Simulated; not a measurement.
Species: Fr+. Configuration: [Rn]. Calculated with a radial shooting solver on a logarithmic mesh with Libxc functionals: scalar-relativistic Kohn-Sham, OLYP, spin-polarised, spherical densities, point nucleus.

Local quantities along the radius. ELF = 1/(1 + alpha^2) is the electron localisation function; alpha = (tau - tau_W)/tau_unif compares the Pauli kinetic energy density with that of the uniform gas (summed over spins); 4 pi r^2 rho is in e/bohr; -r V(r) is the screened charge that the Kohn-Sham potential of spin up presents (atomic units); r v_xc is r times the local exchange-correlation potential of spin up (hartree bohr). tau is taken from the large components.

r (bohr)	ELF	alpha	4 pi r^2 rho	-r V(r)	r v_xc
0.001785	0.999	0.02848	35.53	85.96	-0.1911
0.002478	0.999	0.03610	52.12	85.54	-0.2380
0.003413	0.998	0.04915	72.38	84.99	-0.2930
0.0047	0.995	0.07393	94.52	84.25	-0.3547
0.006524	0.984	0.1280	114.1	83.22	-0.4198
0.008984	0.939	0.2540	123.4	81.90	-0.4752
0.01237	0.756	0.5684	119.4	80.17	-0.5070
0.01718	0.417	1.182	109.9	77.87	-0.5151
0.02365	0.355	1.348	115.5	75.06	-0.6000
0.03257	0.601	0.8146	145.2	71.58	-0.7520
0.04522	0.743	0.5888	168.1	67.16	-0.8927
0.06227	0.540	0.9232	148.8	61.95	-0.9344
0.08575	0.359	1.336	133.2	55.90	-0.9919
0.119	0.654	0.7281	158.1	48.94	-1.200
0.1639	0.612	0.7966	134.2	41.57	-1.271
0.2258	0.300	1.527	94.01	33.87	-1.221
0.3134	0.675	0.6942	111.3	26.13	-1.483
0.4316	0.607	0.8044	78.48	19.38	-1.485
0.5991	0.322	1.452	37.95	13.74	-1.249
0.8251	0.651	0.7317	29.53	9.521	-1.355
1.136	0.481	1.038	15.99	6.262	-1.217
1.577	0.412	1.194	7.920	4.011	-1.071
2.172	0.739	0.5944	4.670	2.760	-1.079
2.991	0.659	0.7191	1.592	1.868	-0.7246
4.153	0.204	1.978	0.2384	1.587	-0.5726
5.719	0.010	10.03	0.01466	1.476	-0.4750
7.875	0.000	136.8	0.0002068	1.138	-0.1378

On this mesh the ELF has minima near r = 0.020, 0.086, 0.23, 0.60, 1.3 bohr, which separate the shells, and maxima near 0.045 (0.74), 0.14 (0.71), 0.37 (0.71), 0.83 (0.65), 2.5 (0.75).

Timing: the run behind this needed 0.33 s of wall time on one thread (processor not recorded).
